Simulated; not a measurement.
Reaction (formal exchange of groups at a Zn–B bond): `C[SiH2][BH][ZnH]` + `NCC1CO1` → `[ZnH][CH2]C1CO1` + `C[SiH2]BN`

Gas-phase electronic energies from the program, PBE0-D4/def2-TZVP geometries. CCSD(T)/CBS is the MP2 limit (def2-TZVPP, def2-QZVPP) plus CCSD(T) − MP2 in def2-TZVPP, frozen cores. DFT in def2-TZVPP. B3LYP here is the variant with VWN-RPA as its local correlation; programs differ in this. Scalar relativity is left out up to krypton. Each species was taken in one conformer, which may not be the lowest.

```tsv
level	ΔE (kJ/mol)	difference from CCSD(T)/CBS
PBE-D4	-226.7	3.0
r2SCAN-D4	-233.2	-3.5
PBE0-D4	-225.1	4.6
B3LYP-D4	-228.4	1.3
ωB97X-V	-224.7	5.0
ωB97M-V	-232.1	-2.4
B2PLYP	-233.0	-3.3
PBE	-225.6	4.1
r2SCAN	-233.1	-3.4
PBE0	-224.3	5.4
B3LYP	-226.3	3.4
HF/def2-TZVPP	-209.9	19.8
MP2/def2-TZVPP	-243.0	-13.3
SCS-MP2/def2-TZVPP	-234.5	-4.8
CCSD/def2-TZVPP	-226.5	3.2
CCSD(T)/def2-TZVPP	-230.8	-1.1
HF/def2-QZVPP	-209.8	19.9
MP2/def2-QZVPP	-242.3	-12.6
SCS-MP2/def2-QZVPP	-233.7	-4.0
HF/CBS(def2)	-209.8	19.9
MP2/CBS(def2)	-241.9	-12.2
CCSD/CBS(def2)	-225.4	4.3
CCSD(T)/CBS	-229.7	0
```

Largest T1 diagnostic among the species: 0.014.

In def2-TZVPP, CCSD(T) changes the Hartree–Fock value by −21.0 kJ/mol (the triples alone add −4.4 kJ/mol) and MP2 by −33.1 kJ/mol.

Wall times of runs on species here (11 to 12 atoms): PBE-D4/def2-TZVPP single point (4 runs), 1 to 3.8 s each on 2 to 4 threads, plus one NVIDIA H100 GPU for one of the runs; CCSD(T)/def2-TZVPP single point (2 runs), 45 s to 10 min each on 2 to 4 threads. They ran on various AMD EPYC and Arm Neoverse processors. The hosts and some GPUs were shared with other jobs. The program was a development build.
